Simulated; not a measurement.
The same redistribution along the group F, Cl, Br.

Calculated with an electronic-structure code (gas phase, PBE0-D4/def2-TZVP geometries, no zero-point term in ΔE). CCSD(T)/CBS is the MP2 limit (def2-TZVPP, def2-QZVPP) plus CCSD(T) − MP2 in def2-TZVPP, frozen cores. Functionals use def2-TZVPP. B3LYP here is the variant with VWN-RPA as its local correlation; programs differ in this. def2 core potentials past Kr. For Br, Mo outer-core shells are correlated without core-valence functions, which leaves a few kJ/mol of doubt a bond. Scalar relativity is left out up to krypton. One conformer a species, not always the lowest.

| reaction | B3LYP-D4 (kJ/mol) | CCSD(T)/CBS(def2) (kJ/mol) |
| --- | --- | --- |
| `CO[Si](C)(N)F` + `[NH]=[Mo](=[NH])([NH2])[OH]` → `CO[Si](C)(O)F` + `[NH]=[Mo](=[NH])([NH2])[NH2]` | -16 | -19 |
| `CO[Si](C)(N)Cl` + `[NH]=[Mo](=[NH])([NH2])[OH]` → `CO[Si](C)(O)Cl` + `[NH]=[Mo](=[NH])([NH2])[NH2]` | -15 | -17 |
| `CO[Si](C)(N)Br` + `[NH]=[Mo](=[NH])([NH2])[OH]` → `CO[Si](C)(O)Br` + `[NH]=[Mo](=[NH])([NH2])[NH2]` | -15 | -17 |

Largest T1 diagnostic: 0.022, for `[NH]=[Mo](=[NH])([NH2])[OH]`.

Wall times of runs on species here: PBE0-D4/def2-TZVP vibrational analysis (2 runs), 1.9 to 2.4 min each. They ran on 4 threads of Arm Neoverse V1 or Intel Xeon Platinum 8488C. Shared hosts; development build.
